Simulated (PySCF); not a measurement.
PySCF input (CCSD(T)/cc-pVDZ):

```python
from pyscf import gto, scf, mp, cc as ccmod

mol = gto.M(
    atom='''
    C     1.54950262    0.03541386   -0.03666936
    C     0.07274314    0.11773600    0.06451624
    C    -0.96170164    0.80437000    0.49431824
    C    -1.13702037   -0.61306389   -0.30810985
    H     1.94832719   -0.87013057    0.44491615
    H     1.89228484    0.00110116   -1.08181019
    H     2.02253847    0.90412733    0.44170104
    H    -1.47315837   -1.50156545    0.24513677
    H    -1.53113469   -0.60026836   -1.33427542
    ''',
    basis='cc-pvdz',
    charge=-1,
    spin=0,
    verbose=4,
)

mf = scf.RHF(mol)
mf.conv_tol = 1e-10
mf.max_cycle = 100
mf.kernel()
mp2 = mp.MP2(mf, frozen=4).run()
cc = ccmod.CCSD(mf, frozen=4)
cc.max_cycle = 100
cc.kernel()
et = cc.ccsd_t()
print(f'E(CCSD(T)) = {cc.e_tot + et:.9f}')
```

Output:

```
PySCF version 2.14.0

[INPUT] verbose = 4
[INPUT] num. atoms = 9
[INPUT] num. electrons = 30
[INPUT] charge = -1
[INPUT] spin (= nelec alpha-beta = 2S) = 0
[INPUT] symmetry False subgroup None
[INPUT] Mole.unit = angstrom
[INPUT] Symbol           X                Y                Z      unit          X                Y                Z       unit  Magmom
[INPUT]  1 C      1.549502620000   0.035413860000  -0.036669360000 AA    2.928135581096   0.066922496414  -0.069295047563 Bohr   0.0
[INPUT]  2 C      0.072743140000   0.117736000000   0.064516240000 AA    0.137464612041   0.222488795002   0.121918024187 Bohr   0.0
[INPUT]  3 C     -0.961701640000   0.804370000000   0.494318240000 AA   -1.817352713145   1.520039002816   0.934126091977 Bohr   0.0
[INPUT]  4 C     -1.137020370000  -0.613063890000  -0.308109850000 AA   -2.148657097352  -1.158522848960  -0.582243232781 Bohr   0.0
[INPUT]  5 H      1.948327190000  -0.870130570000   0.444916150000 AA    3.681804790143  -1.644308469912   0.840769671896 Bohr   0.0
[INPUT]  6 H      1.892284840000   0.001101160000  -1.081810190000 AA    3.575900097266   0.002080890819  -2.044324977864 Bohr   0.0
[INPUT]  7 H      2.022538470000   0.904127330000   0.441701040000 AA    3.822043784697   1.708553035434   0.834693994536 Bohr   0.0
[INPUT]  8 H     -1.473158370000  -1.501565450000   0.245136770000 AA   -2.783865857411  -2.837547458609   0.463241358360 Bohr   0.0
[INPUT]  9 H     -1.531134690000  -0.600268360000  -1.334275420000 AA   -2.893425223921  -1.134342801642  -2.521415118539 Bohr   0.0

nuclear repulsion = 100.064087449387
number of shells = 35
number of NR pGTOs = 139
number of NR cGTOs = 81
basis = cc-pvdz
ecp = {}

******** <class 'pyscf.scf.hf.RHF'> ********
method = RHF
initial guess = minao
damping factor = 0
level_shift factor = 0
DIIS = <class 'pyscf.scf.diis.CDIIS'>
diis_start_cycle = 1
diis_space = 8
diis_damp = 0
SCF conv_tol = 1e-10
SCF conv_tol_grad = None
SCF max_cycles = 100
direct_scf = True
direct_scf_tol = 1e-13
Set gradient conv threshold to 1e-05
Initial guess from minao.
init E= -154.987492003779
  HOMO = -0.188212627600529  LUMO = 0.0883659114418958  gap/eV = 7.52609
cycle= 1 E= -154.167940682541  delta_E= 0.82  |g|= 0.403  |ddm|=  2.8
  HOMO = -0.00915799525298366  LUMO = 0.331801190872401  gap/eV = 9.27797
cycle= 2 E= -154.22010074432  delta_E= -0.0522  |g|= 0.194  |ddm|= 0.884
  HOMO = -0.0770284834836774  LUMO = 0.349332637401923  gap/eV = 11.60188
cycle= 3 E= -154.230467523229  delta_E= -0.0104  |g|= 0.0566  |ddm|= 0.291
  HOMO = -0.0799020527930758  LUMO = 0.348982400842782  gap/eV = 11.67054
cycle= 4 E= -154.231860138852  delta_E= -0.00139  |g|= 0.0187  |ddm|= 0.106
  HOMO = -0.0776276774516709  LUMO = 0.34982135541342  gap/eV = 11.63148
cycle= 5 E= -154.231983101615  delta_E= -0.000123  |g|= 0.00536  |ddm|= 0.0319
  HOMO = -0.0782817267212295  LUMO = 0.349705678548434  gap/eV = 11.64613
cycle= 6 E= -154.232012895649  delta_E= -2.98e-05  |g|= 0.00272  |ddm|= 0.0199
  HOMO = -0.078697752280334  LUMO = 0.349869523491987  gap/eV = 11.66191
cycle= 7 E= -154.2320194675  delta_E= -6.57e-06  |g|= 0.000791  |ddm|= 0.0093
  HOMO = -0.0787279652122352  LUMO = 0.349967620327013  gap/eV = 11.66540
cycle= 8 E= -154.232020194274  delta_E= -7.27e-07  |g|= 0.000257  |ddm|= 0.00269
  HOMO = -0.0787458376497128  LUMO = 0.349963820713056  gap/eV = 11.66578
cycle= 9 E= -154.232020263437  delta_E= -6.92e-08  |g|= 7.83e-05  |ddm|= 0.000896
  HOMO = -0.0787356355546538  LUMO = 0.349968171448511  gap/eV = 11.66562
cycle= 10 E= -154.232020269624  delta_E= -6.19e-09  |g|= 1.72e-05  |ddm|= 0.00037
  HOMO = -0.0787328902861137  LUMO = 0.349967655299777  gap/eV = 11.66554
cycle= 11 E= -154.232020269855  delta_E= -2.31e-10  |g|= 4.08e-06  |ddm|= 8.35e-05
  HOMO = -0.078733058773182  LUMO = 0.349967548374376  gap/eV = 11.66554
cycle= 12 E= -154.23202026986  delta_E= -4.58e-12  |g|= 1.74e-06  |ddm|= 9.97e-06
  HOMO = -0.0787330544166864  LUMO = 0.349967559825314  gap/eV = 11.66554
Extra cycle  E= -154.232020269861  delta_E= -1.08e-12  |g|= 9.54e-07  |ddm|= 4.25e-06
converged SCF energy = -154.232020269861

******** <class 'pyscf.mp.mp2.RMP2'> ********
nocc = 11, nmo = 77
frozen orbitals 4
E(RMP2) = -154.780318794261  E_corr = -0.548298524400398
E(SCS-RMP2) = -154.772569702796  E_corr = -0.540549432934992
E_corr(same-spin) = -0.135471688090945
E_corr(oppo-spin) = -0.412826836309453

******** <class 'pyscf.cc.ccsd.CCSD'> ********
CC2 = 0
CCSD nocc = 11, nmo = 77
frozen orbitals 4
max_cycle = 100
direct = 0
conv_tol = 1e-07
conv_tol_normt = 1e-05
diis_space = 6
diis_start_cycle = 0
diis_start_energy_diff = 1e+09
Init t2, MP2 energy = -154.780318794371  E_corr(MP2) -0.54829852451022
Init E_corr(CCSD) = -0.548298524510551
cycle = 1  E_corr(CCSD) = -0.566988491678867  dE = -0.0186899672  norm(t1,t2) = 0.0577413
cycle = 2  E_corr(CCSD) = -0.581851694758418  dE = -0.0148632031  norm(t1,t2) = 0.0191651
cycle = 3  E_corr(CCSD) = -0.584563299781767  dE = -0.00271160502  norm(t1,t2) = 0.00825768
cycle = 4  E_corr(CCSD) = -0.586231018151351  dE = -0.00166771837  norm(t1,t2) = 0.00312859
cycle = 5  E_corr(CCSD) = -0.586214181325153  dE = 1.68368262e-05  norm(t1,t2) = 0.00109032
cycle = 6  E_corr(CCSD) = -0.586102280179635  dE = 0.000111901146  norm(t1,t2) = 0.000381271
cycle = 7  E_corr(CCSD) = -0.586101493776989  dE = 7.86402646e-07  norm(t1,t2) = 0.000158967
cycle = 8  E_corr(CCSD) = -0.586108912852833  dE = -7.41907584e-06  norm(t1,t2) = 5.73555e-05
cycle = 9  E_corr(CCSD) = -0.586105412032664  dE = 3.50082017e-06  norm(t1,t2) = 2.06881e-05
cycle = 10  E_corr(CCSD) = -0.586105912263992  dE = -5.00231328e-07  norm(t1,t2) = 8.39396e-06
cycle = 11  E_corr(CCSD) = -0.586105768298447  dE = 1.43965544e-07  norm(t1,t2) = 2.9686e-06
cycle = 12  E_corr(CCSD) = -0.586105750766337  dE = 1.75321098e-08  norm(t1,t2) = 1.36516e-06
CCSD converged
E(CCSD) = -154.8181260206271  E_corr = -0.5861057507663374
CCSD(T) correction = -0.022634715588616
E(CCSD(T)) = -154.840760736
```
